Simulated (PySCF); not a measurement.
**Potential energy of FrF along the bond**

Set-up: basis Fr cc-pVTZ-X2C, F cc-pVTZ-DK; spin-free X2C with a Gaussian nucleus; PySCF 2.14. Energies in eV from Fr + F in their ground configurations at the same level. State: ¹Σ⁺ (singlet), closed shell.

Curves on a restricted Hartree–Fock reference rise too fast on stretching and do not dissociate correctly.

All columns are RHF. A positive dipole means Fr(−)F(+).

```
R (Å)  E (eV)   μ (D)  Mulliken charge on Fr (basis-dependent)  HOMO (eV)  LUMO (eV)  Mayer bond order  ⟨S²⟩
2.064  -2.086   -5.32                                     0.61     -10.26       0.17              0.58  0.00
2.160  -2.567   -6.17                                     0.65     -10.58       0.12              0.54  0.00
2.256  -2.853   -6.96                                     0.68     -10.78       0.07              0.52  0.00
2.328  -2.972   -7.52                                     0.70     -10.85       0.03              0.50  0.00
2.400  -3.030   -8.06                                     0.72     -10.86      -0.01              0.49  0.00
2.472  -3.040   -8.57                                     0.73     -10.83      -0.05              0.47  0.00
2.568  -2.999   -9.23                                     0.74     -10.73      -0.09              0.46  0.00
2.688  -2.888  -10.01                                     0.76     -10.53      -0.15              0.45  0.00
2.832  -2.700  -10.90                                     0.77     -10.25      -0.22              0.43  0.00
3.024  -2.409  -12.04                                     0.79      -9.81      -0.31              0.41  0.00
```

A fit through these points gives, at Re = 2.454 Å, μ = -8.45 D and dμ/dR = -7.06 D/Å; the reduced mass is 17.51 u.

Question: How strong is the fundamental in the double-harmonic approximation, I = 42.26·(dμ/dR)²/μred km/mol?

Answer: I = 42.26·(-7.06)²/17.51 = 120 km/mol at RHF.

These are scalar-relativistic numbers at best; spin–orbit coupling would shift them, the dissociation energy most. Where the molecule has an RHF reference, its open-shell atoms are computed with UHF. Hartree–Fock leaves out correlation, which carries a large part of most bond energies and some tenths to 1 eV of ionisation energies.
